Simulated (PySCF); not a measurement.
Compound: Cu(hfac)(C3H6), C8H7CuF6O2 (singlet state).
Bonds: Cu1–O2, Cu1–O14, Cu1–C16, Cu1–C17, O2–C3, C3–C4, C3–C8, C4–F5, C4–F6, C4–F7, C8–C9, C9–C10, C9–O14, C10–F11, C10–F12, C10–F13, C16–C17, C17–C18. Hydrogens: H15 on C8; H19, H20 on C16; H21 on C17; H22, H23, H24 on C18.

Theory: PBE0-D3(BJ)/def2-SVP geometry optimisation, gas phase (PySCF).

Task: How far are the bound atoms from Cu1?

Result: 4 atoms: O2 1.963 Å, O14 1.967 Å, C16 2.019 Å, C17 2.022 Å. The nearest atom not counted as bound is H21, at 2.52 Å.

Task: List the angles at Cu1.

Result: 
```json
{"angle": "O2–Cu1–C17", "degrees": "157.0", "distance of the outer atoms (Å)": "3.90"}
{"angle": "O14–Cu1–C16", "degrees": "148.4", "distance of the outer atoms (Å)": "3.84"}
{"angle": "O2–Cu1–C16", "degrees": "117.0", "distance of the outer atoms (Å)": "3.39"}
{"angle": "O14–Cu1–C17", "degrees": "108.4", "distance of the outer atoms (Å)": "3.24"}
{"angle": "O2–Cu1–O14", "degrees": "94.6", "distance of the outer atoms (Å)": "2.89"}
{"angle": "C16–Cu1–C17", "degrees": "40.0", "distance of the outer atoms (Å)": "1.38"}
```

Task: Describe the arrangement about Cu1 in numbers.

Result: Angles from 40.0° to 157.0°; τ4 = (360° − α − β)/141° = 0.39 with α and β the two widest (0 for a square, 1 for a tetrahedron). Some of the bound atoms are bonded to each other.

Task: What are the other bond lengths?

Result: O2–C3, C9–O14 1.251 Å; C3–C4, C9–C10 1.537 Å; C3–C8, C8–C9 1.401 Å; C4–F5 and 5 like bonds 1.331 Å; C16–C17 1.383 Å; C17–C18 1.499 Å. (A selection.)

Task: Give some angles away from the centre.

Result: Cu1–O2–C3 122.8°, O2–C3–C4 113.3°, O2–C3–C8 128.7°, C4–C3–C8 118.1°, C3–C4–F5 110.0°, C3–C4–F7 112.7°, F5–C4–F6 108.2°, C3–C8–C9 122.6°, Cu1–C16–C17 70.1°, Cu1–C17–C16 69.9°.

Task: What are the rotational constants (commonest isotopes, rigid rotor)?

Result: A = 378.0, B = 324.0, C = 188.9 MHz: an asymmetric top.

Point group: C1 (no symmetry element, even within 0.4 Å). Charge 0, singlet. No frequency check.

The PBE0-D3(BJ)/def2-SVP geometry optimisation behind this (24 atoms in its input) took 36 min on 2 threads of Intel Xeon Platinum 8259CL, with a peak memory of 2.5 GiB. The host was shared with other jobs, which can slow a run.
